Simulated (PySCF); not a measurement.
Series GeXY, Y = fluoro, computed as singlets and as triplets. Isolated molecules, 0 K electronic values unless said otherwise. One relaxed conformer stands for each flexible species; it need not be the lowest. Strings in code marks are SMILES.

Quantity: adiabatic spin-state energy, in kcal/mol.

A: `[F][Ge][SH]`: multiplicity 3 minus multiplicity 1
B: `[F][Ge][AlH2]`: multiplicity 3 minus multiplicity 1
C: `O=[CH][Ge][F]`: multiplicity 3 minus multiplicity 1

Problem. Rank these by adiabatic spin-state energy (lowest first), as SVWN5/6-31G* // B3LYP-D3(BJ)/def2-TZVP (PySCF) gives it.

Solution. B (9.52 kcal/mol), C (15.2 kcal/mol), A (62.9 kcal/mol)
